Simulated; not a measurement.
Reactions of C2H7NSi2 (`N=C=C[SiH2][SiH3]`).

Isolated molecules relaxed with PBE0-D4/def2-TZVP; ΔE leaves out vibrations. CCSD(T)/CBS is the MP2 limit (def2-TZVPP, def2-QZVPP) plus CCSD(T) − MP2 in def2-TZVPP, frozen cores. This one scheme is used for every species. DFT in def2-TZVPP. For Br, Ge outer-core shells are correlated without core-valence functions, which leaves a few kJ/mol of doubt a bond. Scalar relativity is left out up to krypton. One conformer a species, not always the lowest.

```json
{"reaction": "`N=C=C[SiH2][SiH3]` + `CC1N[SiH2]1` → `CC1[SiH2]N1[SiH3]` + `N=C=C[SiH3]`", "ωB97X-V (kJ/mol)": "-65", "CCSD(T)/CBS(def2) (kJ/mol)": "-67"}
{"reaction": "`N=C=C[SiH2][SiH3]` + `O[Si]Br` → `[SiH3]O[Si]Br` + `N=C=C[SiH3]`", "ωB97X-V (kJ/mol)": "-94", "CCSD(T)/CBS(def2) (kJ/mol)": "-97"}
{"reaction": "`N=C=C[SiH2][SiH3]` + `C=C[N]([GeH3])C(C)(C)C` → `C=CN([SiH3])C(C)(C)C` + `N=C=C[SiH2][GeH3]`", "ωB97X-V (kJ/mol)": "-55", "CCSD(T)/CBS(def2) (kJ/mol)": "-55"}
{"reaction": "`N=C=C[SiH2][SiH3]` → `N=C=C[SiH3]` + `[SiH2]`", "ωB97X-V (kJ/mol)": "248", "CCSD(T)/CBS(def2) (kJ/mol)": "237"}
{"reaction": "`N=C=C[SiH2][SiH3]` + `BN[SiH3]` → `BN([SiH3])[SiH2][SiH3]` + `C=C=N`", "ωB97X-V (kJ/mol)": "-15", "CCSD(T)/CBS(def2) (kJ/mol)": "-17"}
```

Largest T1 diagnostic: 0.015, for `C=C=N`.

Wall-clock times of runs on species here: PBE0-D4/def2-TZVP vibrational analysis (9 runs), 0.9 s to 5.3 min each. They ran on 2 to 4 threads of various Arm Neoverse and Intel Xeon processors (where recorded). Some shared hosts; development build.
